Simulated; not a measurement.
Someone proposes this structure and relaxes it. HfH(OH)3, start shape: tetrahedral.

```xyz
8

Hf    -0.1635     0.0000     0.4664
H     -0.1635     0.0000     2.4926
O      2.0714     0.0000    -0.3237
H      2.7509     0.0000     0.3685
O     -1.2810     1.9355    -0.3237
H     -0.9667     2.2702    -1.1782
O     -1.2810    -1.9355    -0.3237
H     -0.9667    -2.2702    -1.1782
```
Charge 0, spin multiplicity 1.

Does this structure survive relaxation with PBE/def2-TZVP with def2 ECPs, restricted, and what comes out?

After 15 energy evaluations the energy has fallen by 377.2 kJ/mol and the intended bonds are there, in a shape that is tetrahedral. The end point (C3v): first-order saddle, 165i cm⁻¹. The lowest imaginary mode moves mainly H8, H6, H4. The symmetry of the start probably held the run here.
Pushed off the saddle, the structure relaxes by a further 1.22 kJ/mol and now the bonds are those of the previous point, in a shape that is tetrahedral (now against before: sorted bond angles differing by up to 15°). The end point (C3): minimum.

Final geometry:
Distances (Å): Hf1–H2 1.869, Hf1–O3 1.940, Hf1–O5 1.940, Hf1–O7 1.940, O3–H4 0.964, O5–H6 0.963, O7–H8 0.964; angles (°): H2–Hf1–O3 105.0, H2–Hf1–O5 104.9, H2–Hf1–O7 104.9, O3–Hf1–O5 113.6, O3–Hf1–O7 113.6, O5–Hf1–O7 113.6, Hf1–O3–H4 150.6, Hf1–O5–H6 150.6, Hf1–O7–H8 150.5.

Spin–orbit coupling is left out, which matters for heavy atoms. Bonds are judged by distance (1.2 times the sum of covalent radii, 1.32 for bridging hydrogen, 1.5 where pieces are held stiffly; atoms across a flat four-ring of two O, N, S or halogen bridges, and doubly bridged s-block atoms, are not joined).
